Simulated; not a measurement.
**Ligand exchange: CHF3S + B(CH3)2(SiH3) → SiH3(CF3) + B(CH3)2(SH)**

Species: CHF3S `FC(F)(F)S`, singlet; B(CH3)2(SiH3), singlet; SiH3(CF3), singlet; B(CH3)2(SH), singlet. The partners trade SH for SiH3: C–SH and B–SiH3 bonds give way to C–SiH3 and B–SH.

Shapes, held fixed at every level: PBE0-D4/def2-TZVP. Programs: an electronic-structure code. The zero-point and thermal change to 298 K, harmonic and unscaled (PBE0-D4/def2-TZVP), is +3.9 kJ/mol.

| level | kind | ΔH(298 K) (kJ/mol) | less CCSD(T)/CBS estimate |
| --- | --- | --- | --- |
| PBE-D4/def2-TZVPP | GGA | -131.7 | +9.3 |
| B3LYP-D4/def2-TZVPP | global hybrid | -139.3 | +1.7 |
| r2SCAN0-D4/def2-TZVPP | global hybrid | -137.0 | +4.0 |
| MP2/def2-SVP | perturbation theory | -146.1 | -5.1 |
| CCSD(T)/def2-SVP | coupled cluster or CI | -140.7 | +0.3 |
| CCSD/def2-TZVPP | coupled cluster or CI | -139.8 | +1.2 |
| CCSD(T)/CBS estimate | coupled cluster or CI | -141.0 | 0.0 |

The highest level, CCSD(T)/CBS estimate, gives ΔH(298 K) = -141.0 kJ/mol; the levels span -146.1 to -131.7. The column of differences is taken from that level and isn't an error. No measured value is set beside it here. The CBS estimate extrapolates MP2 from def2-TZVPP and def2-QZVPP and adds CCSD(T) − MP2 in the triple-zeta set, cores frozen.

Timing: 24 of the runs behind this (inputs of 6 to 13 atoms) took 1.2 s to 2.7 min of wall time each (median 3.6 s), on 2 to 4 threads of Arm Neoverse V2 (where recorded). Some hosts were shared, so the times are rough. The program was a development build.
